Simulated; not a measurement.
`CCB(O)CC` + `[NH2][GeH3]` → `CC[NH][GeH3]` + `CCBO`  (substitution at a C–B bond)

Gas-phase electronic energies from the program, PBE0-D4/def2-TZVP geometries. CCSD(T)/CBS adds triple-zeta CCSD(T) − MP2 to the extrapolated MP2 energy (def2 sets, frozen cores). Functionals use def2-TZVPP. For Ge outer-core shells are correlated without core-valence functions, which leaves a few kJ/mol of doubt a bond. Scalar relativity is left out up to krypton. Each species was taken in one conformer, which may not be the lowest.

```tsv
level	ΔE (kcal/mol)	difference from CCSD(T)/CBS
BLYP-D4	15.2	-1.0
PBE0-D4	16.4	0.2
CAM-B3LYP-D4	15.6	-0.6
PBE0	15.9	-0.3
CAM-B3LYP	15.0	-1.2
LC-ωPBE	16.1	-0.1
HF/def2-SVP	12.7	-3.5
MP2/def2-TZVPP	16.6	0.4
CCSD/def2-TZVPP	16.0	-0.2
MP2/CBS(def2)	16.7	0.5
CCSD(T)/CBS	16.2	0
```

Largest T1 diagnostic among the species: 0.011.

From BLYP to BHLYP (50 % exact exchange), in def2-TZVPP and without D4, ΔE moves by +0.9 kcal/mol. The D4 term adds +0.9 kcal/mol with B3LYP and +0.6 kcal/mol with PBE0; it sums over pairs of atoms, weighted by their polarisabilities, and B3LYP, whose exchange is more repulsive, gets the larger term.

B3LYP here is the variant with VWN-RPA as its local correlation; programs differ in this.

CCSD(T)/CBS has its own doubt, a few kJ/mol and more with outer-core shells, so smaller differences from it don't rank the levels.

Wall-clock times of runs on species here (7 to 17 atoms): BLYP-D4/def2-TZVPP single point (4 runs), 1.1 to 4.3 s each on 2 to 8 threads; PBE0-D4/def2-TZVP vibrational analysis (3 runs), 38 s to 4 min each on 2 threads, plus one NVIDIA H100 GPU for one of the runs. They ran on AMD EPYC 7R13 or Intel Xeon at 2.8 GHz (where recorded). Some hosts and some GPUs were shared, so the times are rough. The program was a development build.
